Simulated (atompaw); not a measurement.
## PBE PAW (atompaw) dataset for dysprosium, scalar-relativistic all-electron reference.

dysprosium (Dy), PAW, made with atompaw 4.2.0.5 (PBE, scalar-relativistic). Core [Xe], reference 4f10 5d0 6s2 6p0. Waves: 6s (bound): rc 3.00 bohr; 6s channel at 2.35 Ry: rc 3.00 bohr; 6p (bound, empty): rc 3.00 bohr; 6p channel at 0.3 Ry: rc 3.00 bohr; 5d (bound, empty): rc 2.60 bohr; 5d channel at 1.5 Ry: rc 3.00 bohr; 4f (bound): rc 0.90 bohr; 4f channel at 0.95 Ry: rc 0.90 bohr. Local part: troulliermartins scheme with l = 4 at 0.5 Ry, radius 2.30 bohr. Core correction: smooth core density matched at 1.90 bohr. Augmentation charge: gaussian compensation charge, radius 2.70 bohr; PAW radius 3.00 bohr; waves and projectors: custom polynom2 7 10 vanderbiltortho.

All-electron outer shells of the reference configuration (PBE, scalar-relativistic, ld1.x):

```csv
shell,level (eV),outermost node (bohr),outermost maximum (bohr)
5s,-48.92,0.63,1.16
5p,-25.35,0.67,1.33
6s,-3.75,1.57,3.48
4f,-3.11,–,0.54
5d,-1.17,0.76,2.11
6p,-1.16,1.93,4.82
```

Task: Is a potential produced?

Result: No. atompaw 4.2.0.5 stopped with "atompaw: The overlap operator has at least one negative eigenvalue!": the overlap operator built from these waves and projectors is not positive definite.

Run time: the atompaw run behind this lasted 1.7 min of wall time on one thread (processor not recorded).
